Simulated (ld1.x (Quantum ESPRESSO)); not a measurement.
## U: TM semilocal pseudisation with PBEsol, non-relativistic reference atom.

| Quantity | Value |
| --- | --- |
| Element | uranium |
| Generator | ld1.x (Quantum ESPRESSO) 7.5 |
| Type | norm-conserving Troullier–Martins (semilocal form) |
| Functional | PBEsol |
| Relativity | non-relativistic |
| Frozen core | [Xe] 4f14 5d10 |
| Valence charge | 14 |
| Reference configuration | 5f3 6s2 6p6 6d1 7s0 7p0 (charge +2) |
| Partial waves | 6p (bound): rc 1.80 bohr; 6d (bound): rc 2.80 bohr; 5f (bound): rc 1.40 bohr; 6s (bound): rc 2.95 bohr |
| Local potential | the s channel |
| Core correction | Bessel-smoothed model core inside 0.70 bohr |

Task: Estimate the cutoffs (Ry, on a coarse ladder) from which the occupation-weighted sum of valence levels, in a spherical-Bessel basis at the reference potential, stays within 10 and 1 mRy of its value at 400 Ry.

Result: 110 Ry and 140 Ry.

Task: Which valence shell sets the plane-wave cutoff?

Result: 5f: its level needs 120 Ry to come within 1 mRy, against 45 Ry for 6p.

Its largest configuration-test error is -4632 meV (5f2 6s2 6p6 6d2 7s1 7p0), which is poor. 5 of 7 tests not solved or not reliable. Not counted: 5f3 6s2 6p6 6d0 7s2 7p1 (pseudo-atom not self-consistent, printed error -954 eV); 5f2 6s2 6p6 6d2 7s2 7p0 (pseudo-atom not self-consistent, printed error -905 eV); 5f3 6s2 6p6 6d1 7s2 7p0 (solver errors, printed error -33.7 eV); 2 more.

Timing: the calculation behind this needed 5.7 s of wall time on one thread (processor not recorded).
